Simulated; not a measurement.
Reaction (redistribution): `CB(O)[SiH2]O` + `CO[SiH](C)F` → `C[SiH](F)O[SiH2]O` + `CB(C)O`

Gas-phase electronic energies from the program, PBE0-D4/def2-TZVP geometries. CCSD(T)/CBS is the MP2 limit (def2-TZVPP, def2-QZVPP) plus CCSD(T) − MP2 in def2-TZVPP, frozen cores. DFT in def2-TZVPP. B3LYP here is the variant with VWN-RPA as its local correlation; programs differ in this. One conformer a species, not always the lowest.

```
             level  ΔE (kJ/mol)  difference from CCSD(T)/CBS
            PBE-D4       -225.8                         27.5
         r2SCAN-D4       -249.1                          4.2
           PBE0-D4       -238.0                         15.3
          B3LYP-D4       -245.0                          8.3
           ωB97X-V       -243.0                         10.3
           ωB97M-V       -252.1                          1.2
            B2PLYP       -250.9                          2.4
               PBE       -224.2                         29.1
            r2SCAN       -248.6                          4.7
              PBE0       -236.5                         16.8
             B3LYP       -242.7                         10.6
     HF/def2-TZVPP       -265.8                        -12.5
    MP2/def2-TZVPP       -262.4                         -9.1
SCS-MP2/def2-TZVPP       -257.6                         -4.3
   CCSD/def2-TZVPP       -253.9                         -0.6
CCSD(T)/def2-TZVPP       -250.8                          2.5
     HF/def2-QZVPP       -267.9                        -14.6
    MP2/def2-QZVPP       -264.6                        -11.3
SCS-MP2/def2-QZVPP       -259.9                         -6.6
      HF/CBS(def2)       -268.2                        -14.9
     MP2/CBS(def2)       -264.9                        -11.6
    CCSD/CBS(def2)       -256.4                         -3.1
       CCSD(T)/CBS       -253.3                            0
```

Largest T1 diagnostic among the species: 0.013.

From PBE to PBE0 (25 % exact exchange), in def2-TZVPP and without D4, ΔE moves by −12.3 kJ/mol. In def2-TZVPP, CCSD(T) changes the Hartree–Fock value by +15.0 kJ/mol (the triples alone add +3.1 kJ/mol) and MP2 changes it by +3.4 kJ/mol.

CCSD(T)/CBS has its own doubt, a few kJ/mol and more with outer-core shells, so smaller differences from it don't rank the levels.

Wall-clock times of runs on species here (11 to 13 atoms): PBE-D4/def2-TZVPP single point (4 runs), 2.7 to 4.3 s each on 2 to 4 threads, plus one NVIDIA H100 GPU for one of the runs; r2SCAN-D4/def2-TZVPP single point (4 runs), 3.8 to 5.5 s each on 2 to 4 threads, plus one NVIDIA H100 GPU for one of the runs; MP2/def2-QZVPP single point (4 runs), 3.9 to 35 s each on 2 to 4 threads, plus one NVIDIA H100 GPU for one of the runs; PBE0-D4/def2-TZVP vibrational analysis (3 runs), 2.8 to 3.3 min each on 2 to 4 threads. They ran on AMD EPYC 7R13 or Arm Neoverse V1 (where recorded). Some hosts and some GPUs were shared, so the times are rough. The program was a development build.
